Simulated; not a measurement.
Lv, 116 electrons, occupied as [Rn] 5f14 6d10 7s2 7p4 (a chosen configuration; the ground configuration is not known). Method: Dirac Kohn-Sham, HCTH/407, spin-unpolarised, spherical densities, point nucleus; open shells fill j = l - 1/2 first; computed with a radial shooting solver on a logarithmic mesh with Libxc functionals.

X-ray form factor f0, the Fourier transform of the density (f0(0) = 116):

sin(theta)/lambda (1/angstrom)  f0 (electrons)
0.05                                   114.326
0.1                                    110.167
0.15                                   104.903
0.2                                     99.344
0.25                                    93.891
0.3                                     88.740
0.4                                     79.563
0.5                                     71.806
0.6                                     65.209
0.8                                     54.651
1                                       46.750
1.25                                    39.562
1.5                                     34.313
2                                       26.536

Run time: the run behind this took 0.3 s on one thread (processor not recorded).
